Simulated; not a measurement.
C2H5NSi can be A, `[SiH3]C1C=N1`, or B, `[SiH3]C1=NC1`.

Isolated molecules relaxed with PBE0-D4/def2-TZVP; ΔE leaves out vibrations. CCSD(T)/CBS is the MP2 limit (def2-TZVPP, def2-QZVPP) plus CCSD(T) − MP2 in def2-TZVPP, frozen cores. Functionals use def2-TZVPP.

(1) Which isomer does CCSD(T)/CBS put lower? Give the gap. (Estimate.)

(2) Give E(B) − E(A) in kJ/mol with B2PLYP, LDA (SPW92), MP2/def2-TZVPP, ωB97M-V, BLYP-D4, CCSD(T)/def2-SVP, HF/def2-TZVPP. (An estimate is asked.)

(3) Does the order hold for the free energy at 298.15 K (harmonic terms from PBE0-D4)? (Estimate.)

Largest T1 diagnostic: 0.012.

Results:

(1) Computed: B, by 26.0 kJ/mol.

(2) The program gave: B2PLYP -28.1, LDA (SPW92) -25.5, MP2/def2-TZVPP -26.8, ωB97M-V -26.2, BLYP-D4 -27.1, CCSD(T)/def2-SVP -26.7, HF/def2-TZVPP -31.9. None reverses the order clearly.

(3) The program gave: Yes: G(B) − G(A) = -23.7 kJ/mol.

In def2-TZVPP, CCSD(T) changes the Hartree–Fock value by +5.2 kJ/mol (the triples alone add +0.9 kJ/mol) and MP2 changes it by +5.1 kJ/mol. Leaving LDA and LC-ωPBE aside and taking each functional with its dispersion term where it has one, the values, not all of them listed here, spread over 3.1 kJ/mol, from BHLYP-D4 to ωB97M-V.

Wall times of runs on species here (9 atoms): BLYP-D4/def2-TZVPP single point (2 runs), 1.2 to 1.9 s each; PBE0-D4/def2-TZVP vibrational analysis (2 runs), 68 to 98 s each. They ran on 2 threads of Arm Neoverse V2 or Intel Xeon 6975P-C. The hosts were shared with other jobs. The program was a development build.
